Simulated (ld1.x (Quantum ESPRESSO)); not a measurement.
**Transferability test, TM potential for silicon**

Si, norm-conserving Troullier–Martins (Kleinman–Bylander form), made with ld1.x (Quantum ESPRESSO) 7.5 (PBE, scalar-relativistic). Core [Ne], reference 3s2 3p2. Waves: 3p (bound): rc 1.80 bohr; 3s (bound): rc 1.55 bohr. Local part: the s channel. Core correction: none.

Energies are relative to the spin-unpolarised reference configuration 3s2 3p2; without spin polarisation the order of configurations can differ from experiment.

```
valence configuration  charge  ΔE all-electron (eV)  error AE − PS (meV)
              3s2 3p1      +1                 7.740                 +0.2
              3s2 3p0      +2                23.733                 +2.0
              3s1 3p0      +3                57.704                  +74
            3s2 3p1.5    +0.5                 2.921                  0.0
              3s1 3p3       0                 6.814                 +3.3
              3s0 3p4       0                13.778                  +12
              3s1 3p2      +1                15.171                 +8.7
```

Levels in the configuration 3s2 3p0:

```csv
level,all-electron (eV),pseudo (eV)
3s,-28.536,-28.519
```

The run behind this took 2.4 s (wall time) on one thread (processor not recorded).
